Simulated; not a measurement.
Results of a calculation; reference values are marked as such.
Mg4+, 8 electrons, occupied as [He] 2s2 2p4 (the NIST ground configuration). Level of theory: non-relativistic Kohn-Sham, Wu-Cohen GGA, spin-polarised, spherical densities, point nucleus; open shells are filled with parallel spins first (a radial shooting solver on a logarithmic mesh with Libxc functionals).

Normalised radial functions P(r) = r R(r), r in bohr:

```
   r/bohr * 1s up, o 1s down, + 2s down (the largest magnitude, 2.48, reaches the edge; | marks zero, & curves that meet)
  0.01249                             |  +     &
  0.01525                             |  +       &
  0.01863                             |  +         &
  0.02275                             |   +          &
  0.02779                             |    +           &
  0.03394                             |    +              &
  0.04146                             |     +               &
  0.05063                             |     +                 &
  0.06185                             |     +                   &
  0.07554                             |     +                    &
  0.09226                             |     +                    &
   0.1127                             |    +                    &
   0.1376                             |  +                    &
   0.1681                             |+                  &
   0.2053                           + |               &
   0.2508                        +    |           &
   0.3063                    +        |       &
   0.3741                 +           |   o*
    0.457               +             | &
   0.5582               +             |&
   0.6817                +            &
   0.8327                   +         &
    1.017                      +      &
    1.242                        +    &
    1.517                           + &
    1.853                            +&
    2.263                             &
```

1s up: eigenvalue -1356.4 eV, 0 radial nodes, <r> = 0.131 bohr, 90 % of the charge inside 0.234 bohr. 1s down: eigenvalue -1353.3 eV, 0 radial nodes, <r> = 0.131 bohr, 90 % of the charge inside 0.234 bohr. 2s down: eigenvalue -156.64 eV, 1 radial node at r = 0.179 bohr, <r> = 0.655 bohr, 90 % of the charge inside 1.03 bohr.

Time and hardware: the calculation behind this took 0.1 s (wall time) on one thread (processor not recorded).
